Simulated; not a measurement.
Results of a calculation; reference values are marked as such.
Task: Species: No+. Configuration: [Rn] 5f14 7s1 (the NIST ground configuration). Code: a radial shooting solver on a logarithmic mesh with Libxc functionals. Model: Dirac Kohn-Sham, PBE, spin-unpolarised, spherical densities, point nucleus.

Spin-orbit splittings of the eigenvalues, e(l+1/2) - e(l-1/2), with zeta = 2 splitting/(2l+1) and mean radii in bohr:

| shell | occ. | splitting (eV) | zeta (eV) | <r> j=l-1/2 | <r> j=l+1/2 |
|---|---|---|---|---|---|
| 2p | 6 | 6500 | 4333 | 0.03802 | 0.04974 |
| 3p | 6 | ? | ? | 0.1168 | 0.1377 |
| 3d | 10 | 290.0 | 116.0 | 0.1180 | 0.1240 |
| 4p | 6 | 421.3 | 280.8 | 0.2665 | 0.3060 |
| 4d | 10 | 73.67 | 29.47 | 0.2991 | 0.3103 |
| 4f | 14 | 20.71 | 5.916 | 0.2921 | 0.2974 |
| 5p | 6 | 110.9 | 73.91 | 0.5611 | 0.6439 |
| 5d | 10 | 16.21 | 6.485 | 0.7009 | 0.7290 |
| 5f | 14 | 2.333 | 0.6666 | 1.036 | 1.081 |
| 6p | 6 | 16.54 | 11.03 | 1.348 | 1.647 |

Estimate the 3p splitting.

Result: 1538 eV (zeta = 1025 eV).

Timing: the calculation behind this took 0.21 s (wall time) on one thread (processor not recorded).
